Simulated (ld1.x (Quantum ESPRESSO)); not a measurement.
**Scattering properties, ultrasoft potential for boron**

ld1.x (Quantum ESPRESSO) 7.5 input, shortened:

```
&input
   title='B', zed=5., rel=1, dft='PZ', iswitch=3,
   config='[He] 2s2 2p0.75'
 /
 &inputp
   pseudotype=3, tm=.true., lloc=-1, rcloc=1.10,
   nlcc=.false.
 /
4
2S  1  0   2.00   0.00  1.20  1.45  0.0
2S  1  0   0.00   0.80  1.20  1.45  0.0
2P  2  1   0.75   0.00  2.75  3.30  0.0
2P  2  1   0.00   0.45  2.75  3.30  0.0
 &test
   configts(1)='2s2 2p0.75'
 /
```

The phase is arctan(r·u′/u) with u = r·R(r), unwrapped; energies in Ry, scanned from -3 to 5 Ry. A pole is an energy at which the radial function vanishes at the test radius. The pseudo phase is shifted by a multiple of π to meet the all-electron one at the reference energy, and phase errors are pseudo minus all-electron; the curves can meet again beyond the range given. Levels narrower than the energy grid can be missing from the lists of poles.

Problem. For each channel, where are the poles, and over which energies does the pseudopotential scatter like the atom?

Solution.

```csv
channel,radius (bohr),reference energy (Ry),"poles, all-electron","poles, pseudo",unbroken range about the reference energy with phases within 0.05 rad,phase error 1 Ry above the reference energy (rad)
s,3.61,-0.85,"-0.74, 2.10","-0.74, 2.10",below 4.1,-0.000
p,3.61,-0.43,"-0.27, 2.12","-0.22, 0.22",-0.5 to -0.3,-2.538
```

The ghost test of this file was not conclusive. Its overlap operator is not positive definite in a basis up to 400 Ry (lowest eigenvalue p -75.57), so the file is unfit for use: the generalised eigenproblem breaks down once the basis is large enough, and its test numbers describe a broken file.

Phases in the p channel:

```csv
E (Ry),all-electron,pseudo
-3.00,1.403,1.411
-2.76,1.395,1.404
-2.52,1.385,1.396
-2.28,1.374,1.387
-2.04,1.361,1.376
-1.80,1.343,1.363
-1.56,1.321,1.346
-1.32,1.290,1.321
-1.08,1.239,1.282
-0.84,1.135,1.199
-0.60,0.693,0.813
-0.36,-1.380,-1.363
-0.12,-1.715,-1.634
0.12,-1.866,-1.734
0.36,-2.054,-4.895
0.60,-2.477,-4.940
0.84,-3.525,-4.982
1.08,-4.220,-5.030
1.32,-4.462,-5.088
1.56,-4.577,-5.167
1.80,-4.647,-5.281
2.04,-4.697,-5.459
2.28,-4.739,-5.752
2.52,-4.778,-6.205
2.76,-4.819,-6.708
3.00,-4.870,-7.074
3.24,-4.943,-7.296
3.48,-5.073,-7.433
3.72,-5.398,-7.523
3.96,-6.442,-7.586
4.20,-7.296,-7.632
4.44,-7.551,-7.668
4.68,-7.660,-7.696
4.92,-7.721,-7.719
```

Run time: the run behind this took 1 s (wall time) on one thread (processor not recorded).
